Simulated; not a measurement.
Q: Coulomb parameter of the 5f shell of the americium ion Am2+ in the model configuration [Rn] 5f5.5 7s1.5, as a second difference U = [E(n + 0.25) + E(n - 0.25) - 2 E(n)] / (0.25)^2 with all orbitals relaxed. "Bare": the charge of the atom changes with n. "Screened": the 7s shell takes up the change at fixed total charge, which measures U(5f,5f) + U(7s,7s) - 2 U(5f,7s). All-electron calculation, Dirac Kohn-Sham, PBE, spin-unpolarised, spherical densities, point nucleus; open shells are shared between the two j in proportion to 2j + 1. Program: a radial shooting solver on a logarithmic mesh with Libxc functionals. Estimate both.

A: U(bare) = 13.754 eV, U(screened by 7s) = 4.072 eV.

Time and hardware: 5 timed runs behind this took 0.2 to 0.22 s of wall time each (median 0.21 s), on one thread (processor not recorded).
